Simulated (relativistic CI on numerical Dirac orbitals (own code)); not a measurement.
At38+: computed level list

These numbers are calculated, not measured: Dirac-Coulomb-Breit CI, separate exchange-only KLI orbitals for each configuration, model QED (radiative potential, 1s self-energy scaled to tabulated hydrogen-like ionisation energies), unscaled Slater integrals (own radial code, finite nucleus).

Configurations in the expansion (outside the closed core [Ar] 3d10): 4s²4p⁶4d¹⁰4f, 4s²4p⁶4d⁹4f², 4s²4p⁶4d¹⁰5s, 4s²4p⁵4d¹⁰4f², 4s²4p⁶4d¹⁰5p, 4s4p⁶4d¹⁰4f², 4s²4p⁴4d¹⁰4f³, 4s²4p⁶4d¹⁰5d, 4s²4p⁶4d⁹4f5s, 4s²4p⁶4d⁸4f²5s, 4s²4p⁶4d¹⁰5f, 4s²4p⁶4d⁹5s², 4s²4p⁶4d⁹4f5p, 4p⁶4d¹⁰4f³, 4s²4p⁶4d⁹5s5p, 4s²4p⁶4d¹⁰5g. Levels of other configurations are missing.

The lowest level is 4s²4p⁶4d¹⁰4f ²F°5/2, with 100 % of that term; Hund's rules for 4s²4p⁶4d¹⁰4f give ²F° with J = 5/2, in agreement.

| No. | Configuration | Term | J | E (cm⁻¹) | % | Landé g | Lifetime (s) |
| --- | --- | --- | --- | --- | --- | --- | --- |
| 1 | 4s²4p⁶4d¹⁰4f | ²F° | 5/2 | 0 | 100 | 0.852 |  |
| 2 | 4s²4p⁶4d¹⁰4f | ²F° | 7/2 | 75442 | 100 | 1.138 | 2.03e-04 |
| 3 | 4s²4p⁶4d⁹4f² | ⁴F | 3/2 | 1998150 | 90 | 0.446 | 2.40e-08 |
| 4 | 4s²4p⁶4d⁹4f² | ⁴F | 5/2 | 2002329 | 49 | 0.922 | 6.41e-09 |
| 5 | 4s²4p⁶4d⁹4f² | ⁴G | 7/2 | 2025282 | 39 | 1.014 | 7.21e-09 |
| 6 | 4s²4p⁶4d⁹4f² | ²K | 13/2 | 2046389 | 44 | 0.970 |  |
| 7 | 4s²4p⁶4d⁹4f² | ⁴H | 9/2 | 2056555 | 36 | 1.000 | 2.20e-08 |
| 8 | 4s²4p⁶4d⁹4f² | ⁴D | 5/2 | 2060091 | 25 | 1.034 | 1.81e-09 |
| 9 | 4s²4p⁶4d⁹4f² | ⁴I | 11/2 | 2071649 | 33 | 0.972 |  |
| 10 | 4s²4p⁶4d⁹4f² | ⁴F | 7/2 | 2072532 | 38 | 1.172 | 2.02e-09 |
| 11 | 4s²4p⁶4d⁹4f² | ⁴D | 3/2 | 2081018 | 46 | 1.095 | 6.77e-10 |
| 12 | 4s²4p⁶4d⁹4f² | ⁴G | 7/2 | 2088992 | 41 | 1.042 | 1.18e-08 |
| 13 | 4s²4p⁶4d⁹4f² | ⁴F | 9/2 | 2089484 | 54 | 1.226 | 3.29e-09 |
| 14 | 4s²4p⁶4d⁹4f² | ⁴F | 5/2 | 2097885 | 38 | 0.943 | 1.20e-10 |
| 15 | 4s²4p⁶4d⁹4f² | ⁴P | 1/2 | 2098596 | 54 | 1.598 | 4.95e-05 |
| 16 | 4s²4p⁶4d⁹4f² | ⁴K | 15/2 | 2099840 | 73 | 1.085 | 2.68e-04 |
| 17 | 4s²4p⁶4d⁹4f² | ⁴D | 7/2 | 2112298 | 37 | 1.121 | 1.96e-09 |
| 18 | 4s²4p⁶4d⁹4f² | ⁴H | 11/2 | 2112883 | 46 | 1.168 | 1.55e-04 |
| 19 | 4s²4p⁶4d⁹4f² | ⁴H | 9/2 | 2114775 | 28 | 1.020 | 1.35e-05 |
| 20 | 4s²4p⁶4d⁹4f² | ⁴H | 13/2 | 2123213 | 48 | 1.143 | 5.58e-04 |
| 21 | 4s²4p⁶4d⁹4f² | ⁴K | 17/2 | 2130409 | 65 | 1.131 | 2.16e-03 |
| 22 | 4s²4p⁶4d⁹4f² | ⁴D | 5/2 | 2131661 | 32 | 1.083 | 1.51e-09 |
| 23 | 4s²4p⁶4d⁹4f² | ²H | 9/2 | 2135463 | 47 | 0.992 | 6.57e-09 |
| 24 | 4s²4p⁶4d⁹4f² | ⁴I | 13/2 | 2145029 | 42 | 1.058 | 1.21e-04 |
| 25 | 4s²4p⁶4d⁹4f² | ²H | 11/2 | 2146684 | 30 | 1.061 | 1.24e-04 |
| 26 | 4s²4p⁶4d⁹4f² | ⁴G | 9/2 | 2146884 | 40 | 1.095 | 3.87e-09 |
| 27 | 4s²4p⁶4d⁹4f² | ²D | 3/2 | 2147888 | 67 | 0.970 | 3.14e-10 |
| 28 | 4s²4p⁶4d⁹4f² | ²G | 7/2 | 2152065 | 34 | 1.082 | 2.27e-10 |
| 29 | 4s²4p⁶4d⁹4f² | ⁴D | 1/2 | 2153266 | 40 | 0.945 | 7.91e-06 |
| 30 | 4s²4p⁶4d⁹4f² | ⁴D | 5/2 | 2168579 | 33 | 1.175 | 4.71e-11 |
| 31 | 4s²4p⁶4d⁹4f² | ²D | 3/2 | 2174267 | 35 | 1.085 | 7.64e-11 |
| 32 | 4s²4p⁶4d⁹4f² | ⁴H | 11/2 | 2176838 | 49 | 1.146 | 5.76e-05 |
| 33 | 4s²4p⁶4d⁹4f² | ²L | 17/2 | 2186552 | 65 | 1.095 | 1.55e-04 |
| 34 | 4s²4p⁶4d⁹4f² | ²G | 9/2 | 2187543 | 44 | 1.056 | 1.49e-10 |
| 35 | 4s²4p⁶4d⁹4f² | ²F | 7/2 | 2187596 | 55 | 1.142 | 3.43e-10 |
| 36 | 4s²4p⁶4d⁹4f² | ⁴I | 15/2 | 2191046 | 70 | 1.151 | 2.91e-04 |
| 37 | 4s²4p⁶4d⁹4f² | ²I | 13/2 | 2193503 | 54 | 1.127 | 1.24e-04 |
| 38 | 4s²4p⁶4d⁹4f² | ²G | 7/2 | 2194910 | 36 | 1.095 | 2.84e-10 |
| 39 | 4s²4p⁶4d⁹4f² | ²D | 5/2 | 2207742 | 31 | 1.153 | 3.38e-11 |
| 40 | 4s²4p⁶4d⁹4f² | ²H | 11/2 | 2208009 | 50 | 1.110 | 1.37e-05 |
| 41 | 4s²4p⁶4d⁹4f² | ²H | 11/2 | 2214790 | 46 | 1.109 | 9.16e-05 |
| 42 | 4s²4p⁶4d⁹4f² | ⁴F | 9/2 | 2217779 | 34 | 1.124 | 4.55e-11 |
| 43 | 4s²4p⁶4d⁹4f² | ²D | 5/2 | 2218372 | 31 | 0.925 | 9.09e-12 |
| 44 | 4s²4p⁶4d⁹4f² | ⁴H | 13/2 | 2227618 | 50 | 1.135 | 1.85e-04 |
| 45 | 4s²4p⁶4d⁹4f² | ⁴F | 7/2 | 2228337 | 40 | 1.140 | 2.75e-11 |
| 46 | 4s²4p⁶4d⁹4f² | ²D | 3/2 | 2231529 | 32 | 1.198 | 8.28e-11 |
| 47 | 4s²4p⁶4d⁹4f² | ²G | 9/2 | 2231558 | 53 | 1.146 | 3.46e-11 |
| 48 | 4s²4p⁶4d⁹4f² | ²P | 3/2 | 2239353 | 38 | 1.155 | 3.10e-10 |
| 49 | 4s²4p⁶4d⁹4f² | ²P | 1/2 | 2245433 | 40 | 1.431 | 2.91e-05 |
| 50 | 4s²4p⁶4d⁹4f² | ²F | 5/2 | 2249617 | 37 | 1.047 | 1.35e-10 |
| 51 | 4s²4p⁶4d⁹4f² | ⁴H | 7/2 | 2250646 | 42 | 0.893 | 4.74e-12 |
| 52 | 4s²4p⁶4d⁹4f² | ⁴P | 5/2 | 2252293 | 44 | 1.254 | 1.11e-10 |
| 53 | 4s²4p⁶4d⁹4f² | ²K | 15/2 | 2255334 | 65 | 1.043 | 1.10e-04 |
| 54 | 4s²4p⁶4d⁹4f² | ²H | 11/2 | 2261960 | 53 | 1.029 | 2.71e-05 |
| 55 | 4s²4p⁶4d⁹4f² | ²P | 3/2 | 2273137 | 32 | 0.940 | 4.51e-12 |
| 56 | 4s²4p⁶4d⁹4f² | ⁴F | 9/2 | 2296499 | 38 | 1.133 | 1.51e-11 |
| 57 | 4s²4p⁶4d⁹4f² | ⁴F | 7/2 | 2298292 | 28 | 1.089 | 5.58e-12 |
| 58 | 4s²4p⁶4d⁹4f² | ²F | 7/2 | 2300114 | 45 | 1.136 | 1.82e-09 |
| 59 | 4s²4p⁶4d⁹4f² | ²I | 13/2 | 2301651 | 50 | 1.079 | 5.02e-05 |
| 60 | 4s²4p⁶4d⁹4f² | ⁴F | 9/2 | 2312223 | 43 | 1.130 | 1.15e-11 |
| 61 | 4s²4p⁶4d⁹4f² | ⁴K | 11/2 | 2313855 | 63 | 0.827 | 3.49e-06 |
| 62 | 4s²4p⁶4d⁹4f² | ²P | 1/2 | 2323743 | 53 | 0.884 |  |
| 63 | 4s²4p⁶4d⁹4f² | ²D | 3/2 | 2333286 | 34 | 1.225 | 2.28e-10 |
| 64 | 4s²4p⁶4d⁹4f² | ⁴P | 5/2 | 2333664 | 41 | 1.280 | 5.43e-12 |
| 65 | 4s²4p⁶4d⁹4f² | ²F | 5/2 | 2345288 | 57 | 0.867 | 9.00e-11 |
| 66 | 4s²4p⁶4d⁹4f² | ²H | 9/2 | 2361354 | 48 | 0.851 | 1.22e-10 |
| 67 | 4s²4p⁶4d⁹4f² | ⁴H | 7/2 | 2383701 | 35 | 0.955 | 2.88e-11 |
| 68 | 4s²4p⁶4d⁹4f² | ²P | 1/2 | 2385459 | 64 | 0.672 | 3.01e-06 |
| 69 | 4s²4p⁶4d⁹4f² | ²D | 5/2 | 2388015 | 56 | 1.065 | 6.59e-11 |
| 70 | 4s²4p⁶4d⁹4f² | ⁴K | 13/2 | 2389289 | 51 | 0.977 | 2.94e-06 |

Energies count from the lowest computed level; ° marks odd parity; lifetimes are radiative, by E1, M1, E2, M2 decay to levels of this space only; some are left blank where a channel outside the calculation adds to the decay or the decay crosses a small, uncertain gap.

The mean weight of the leading LS term, summed over parents, in these 70 levels is 47 %, and that of the leading jj configuration (from the same eigenvectors) 77 %, so jj coupling describes them better and the LS labels are nominal.

At this charge energies of transitions that change n are usually good to better than 1 %, and those within a shell (Δn = 0) to a few per cent.

LS names give the leading component of a level, which can be under half, so a name can repeat, a term be missing and a line seem to break the LS rules.

Cost: the run behind this needed 2.6 s of wall time on one thread (processor not recorded).
